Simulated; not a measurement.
Reactions of C3H7BOS, SMILES `C=COB(C)S`.

Program: an electronic-structure code. Geometries: PBE0-D4/def2-TZVP. ΔE: electronic, gas phase. CBS: MP2 limit from def2 TZ/QZ plus the TZ coupled-cluster correction, frozen cores. This one scheme is used for every species, atoms too. Functionals use def2-TZVPP. Open shells (•) are unrestricted, without spin–orbit coupling. Spin–orbit coupling would lower the free atoms: a little for B, C, O, S. For Se outer-core shells are correlated without core-valence functions, so the limit isn't a true one: a few kJ/mol of doubt a bond, and 10 to 20 or more in all where bonds break to atoms. Scalar relativity is left out up to krypton. One conformer a species, not always the lowest.

```
                                                  reaction  CCSD(T)/CBS(def2) (eV)
                         `C=COB(C)S` + H₂ → `C=COBC` + H₂S                       ?
                  `C=COB(C)S` → B• + 3 C• + 7 H• + O• + S•                   54.66
`C=COB(C)S` + `O[SiH2][SeH]` → `C=C[Se][SiH2]O` + `CB(O)S`                   -0.31
               `C=COB(C)S` + `O=CO` → `C=COC=O` + `CB(O)S`                    0.12
```

(1) Fill in the missing values. (An estimate is asked.)

Largest T1 diagnostic: 0.016, for `O=CO`.

## Answers

(1) The calculation gave: `C=COB(C)S` + H₂ → `C=COBC` + H₂S: +0.62 eV.

Wall-clock times of runs on species here (2 to 13 atoms): PBE0-D4/def2-TZVPP single point (9 runs), 0.05 to 3.3 s each on 2 to 4 threads; PBE0-D4/def2-TZVP vibrational analysis (6 runs), 0.15 s to 2.3 min each on 2 threads. They ran on various AMD EPYC, Arm Neoverse and Intel Xeon processors (where recorded). Some hosts were shared, so the times are rough. The program was a development build.
